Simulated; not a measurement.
# C2H6B2: where a starting geometry ends

The starting geometry of this gas-phase singlet was optimised with GFN2-xTB; its bonds are those of `B/C=C\B`.

```yaml
atoms:
  - { symbol: C, position_ang: [1.4429, 1.5680, -0.6441] }
  - { symbol: C, position_ang: [1.8158, 2.4803, -1.5735] }
  - { symbol: B, position_ang: [0.0515, 0.9069, -0.4766] }
  - { symbol: B, position_ang: [0.9439, 3.0879, -2.7012] }
  - { symbol: H, position_ang: [-0.8306, 1.1323, -1.2042] }
  - { symbol: H, position_ang: [-0.1108, 0.1589, 0.4096] }
  - { symbol: H, position_ang: [2.2138, 1.2679, 0.0648] }
  - { symbol: H, position_ang: [2.8486, 2.8225, -1.5176] }
  - { symbol: H, position_ang: [1.4395, 3.8395, -3.4498] }
  - { symbol: H, position_ang: [-0.1840, 2.8200, -2.8215] }
```

Task: Where would you expect an optimisation with r2SCAN-D4/def2-SVP to take it?

Result: New bonds form, giving a structure with H5 bridging B3 and B4, given below by its coordinates. Distances that change by over a tenth: B3–H5 (1.17 → 1.34 Å). Contacts that close: C2–B3 (2.61 → 1.75 Å), B3–B4 (3.24 → 1.86 Å), B4–H5 (3.04 → 1.35 Å).

The energy falls by 0.58 eV over 39 steps:

```json
{"step": "1", "E − E(last) (eV)": "0.584"}
{"step": "5", "E − E(last) (eV)": "0.483"}
{"step": "9", "E − E(last) (eV)": "0.439"}
{"step": "14", "E − E(last) (eV)": "0.430"}
{"step": "18", "E − E(last) (eV)": "0.414"}
{"step": "22", "E − E(last) (eV)": "0.390"}
{"step": "26", "E − E(last) (eV)": "0.285"}
{"step": "31", "E − E(last) (eV)": "0.194"}
{"step": "35", "E − E(last) (eV)": "0.002"}
{"step": "39", "E − E(last) (eV)": "0.000"}
```

Final geometry (Å):

| atom | x (Å) | y (Å) | z (Å) |
| --- | --- | --- | --- |
| C | 1.9375 | 1.2705 | -0.6726 |
| C | 1.6993 | 2.4961 | -1.2065 |
| B | 0.4524 | 1.3135 | -0.9022 |
| B | 0.5062 | 2.5252 | -2.3067 |
| H | 0.0385 | 1.2642 | -2.1729 |
| H | -0.4738 | 1.1991 | -0.1427 |
| H | 2.6965 | 0.9390 | 0.0368 |
| H | 2.1599 | 3.4477 | -0.9015 |
| H | 0.9941 | 2.2817 | -3.3909 |
| H | -0.3801 | 3.3469 | -2.2547 |

Frequencies at the end are all real (lowest 368 cm⁻¹). Run with an electronic-structure code, 59 s on 2 threads of Arm Neoverse V1, with other jobs on the host.
